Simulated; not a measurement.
Species: Pa. Configuration: [Rn] 5f2 6d1 7s2 (the NIST ground configuration).

Calculated with a radial shooting solver on a logarithmic mesh with Libxc functionals: scalar-relativistic Kohn-Sham, AM05, spin-polarised, spherical densities, point nucleus; open shells are filled with parallel spins first (spin-orbit coupling, left out, can overturn this in heavy ions).

Energy parts (eV):
| part | energy |
|---|---|
| total | -739957.66 |
| kinetic | 867229.39 |
| electron-nucleus | -1871032.13 |
| Hartree | 276085.71 |
| exchange-correlation | -12240.63 |

Orbitals (lengths in bohr, moments of r in powers of bohr):
orbital  occ.  eigenvalue (eV)   <1/r>
1s down     1        -112975.6   120.6
1s up       1        -112975.6   120.6
2s up       1        -21036.36   28.39
2s down     1        -21036.35   28.39
2p up       3        -17535.27   23.81
2p down     3        -17535.25   23.81
3s up       1        -5290.206   10.47
3s down     1        -5290.056   10.47
3p up       3        -4316.210   9.177
3p down     3        -4316.056   9.177
3d up       5        -3459.059   8.528
3d down     5        -3458.933   8.529
4s up       1        -1336.915   4.564
4s down     1        -1336.798   4.564
4p up       3        -1018.734   4.021
4p down     3        -1018.628   4.021
4d up       5        -694.5572   3.633
4d down     5        -694.4416   3.633
4f up       7        -348.9325   3.287
4f down     7        -348.7684   3.287
5s up       1        -294.7161   2.048
5s down     1        -294.1772   2.050
5p up       3        -196.9797   1.766
5p down     3        -196.2678   1.769
5d up       5         -93.3623   1.456
5d down     5         -92.4325   1.459
6s up       1         -46.2214  0.8730
6s down     1         -44.9812  0.8724
6p up       3         -22.8570  0.6938
6p down     3         -21.6730  0.6925
7s up       1          -4.3645  0.3091
7s down     1          -3.7572  0.2947
5f up       2          -2.8090  0.8541
6d up       1          -2.6608  0.3992
6d down     0          -1.8207  0.3765
5f down     0          -1.6455  0.8492
7p up       0          -1.1867  0.2071
7p down     0          -0.9685  0.1925

The highest occupied level is 6d up at -2.661 eV. Spin moment in Bohr magnetons: 3.

The run behind this needed 0.38 s of wall time on one thread (processor not recorded).
